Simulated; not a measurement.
Ac4+, configuration [Xe] 4f14 5d10 6s1 6p6 (not the ground configuration).

Method: scalar-relativistic Kohn-Sham, AM05, spin-polarised, spherical densities, finite nucleus; open shells are filled with parallel spins first (spin-orbit coupling, left out, can overturn this in heavy ions); Fermi nuclear charge, rms radius 5.6697 fm; computed with a radial shooting solver on a logarithmic mesh with Libxc functionals.

Energy parts (eV):
| part | energy |
|---|---|
| total | -698659.42 |
| kinetic | 809934.56 |
| electron-nucleus | -1755819.47 |
| Hartree | 258957.84 |
| exchange-correlation | -11732.35 |

Orbitals (lengths in bohr, moments of r in powers of bohr; <r^-3> diverges for s and p1/2):
orbital	occ.	eigenvalue (eV)	<r^-3>
1s up	1	-106952.0	-
1s down	1	-106951.9	-
2s up	1	-19778.97	-
2s down	1	-19778.93	-
2p up	3	-16631.13	41260
2p down	3	-16631.09	41260
3s up	1	-4960.342	-
3s down	1	-4960.301	-
3p up	3	-4078.348	9877
3p down	3	-4078.307	9877
3d up	5	-3270.522	1131
3d down	5	-3270.484	1131
4s up	1	-1259.676	-
4s down	1	-1259.616	-
4p up	3	-970.9721	2550
4p down	3	-970.9047	2550
4d up	5	-666.3019	263.9
4d down	5	-666.2268	263.9
4f up	7	-338.2872	57.73
4f down	7	-338.2100	57.74
5s up	1	-299.4928	-
5s down	1	-299.3538	-
5p up	3	-212.0139	575.3
5p down	3	-211.8328	576.0
5d up	5	-116.8615	47.09
5d down	5	-116.5141	47.33
6s up	1	-75.7167	-
6s down	0	-74.8360	-
6p up	3	-53.6988	104.5
6p down	3	-52.9777	102.5

The highest occupied level is 6p down at -52.978 eV. The configuration is held as typed, so some empty levels lie below it. Spin moment in Bohr magnetons: 1. The electron density at the nucleus is 5.294e+06 e/bohr^3 (large components only). Summed over all electrons, <r^2> = 47.26 bohr^2, which gives a Langevin (diamagnetic) susceptibility term of -37.4 x 10^-6 cm^3/mol. The spin density at the nucleus is 1042 e/bohr^3 (1s 3, 2s 1, 3s 0, 4s -0, 5s -1, 6s 1039). The density falls to 0.001 e/bohr^3 at r = 3.55 bohr.

Cost: the calculation behind this took 0.31 s on one thread (processor not recorded).
